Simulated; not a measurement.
`CB1O[SiH]1[GeH3]` + `C=C(O)C=N` → `C=C(C=N)OC` + `[GeH3][SiH]1BO1`  (substitution at a C–B bond)

Computed with an electronic-structure code on PBE0-D4/def2-TZVP structures; ΔE is electronic, products minus reactants. CBS: MP2 limit from def2 TZ/QZ plus the TZ coupled-cluster correction, frozen cores. For Ge outer-core shells are correlated without core-valence functions, which leaves a few kJ/mol of doubt a bond. Scalar relativity is left out up to krypton. Each species was taken in one conformer, which may not be the lowest.

```csv
species,HF/CBS(def2) energy (Eh)
`CB1O[SiH]1[GeH3]`,-2505.95362
`C=C(O)C=N`,-245.90528
`C=C(C=N)OC`,-284.93120
`[GeH3][SiH]1BO1`,-2466.88137
```

Work out ΔE.

ΔE = (-284.93120) + (-2466.88137) − (-2505.95362) − (-245.90528) = 0.04633 Eh = +1.26 eV. CCSD(T)/CBS gives +1.41 eV.

Largest T1 diagnostic among the species: 0.015.

In def2-TZVPP, CCSD(T) changes the Hartree–Fock value by +0.12 eV (the triples alone add +0.01 eV) and MP2 changes it by +0.20 eV.

Wall times of runs on species here (9 to 13 atoms): PBE0-D4/def2-TZVPP single point (4 runs), 0.95 to 4 s each; CCSD(T)/def2-TZVPP single point (4 runs), 24 s to 6.1 min each. They ran on 2 to 4 threads of various AMD EPYC and Arm Neoverse processors. The hosts were shared with other jobs. The program was a development build.
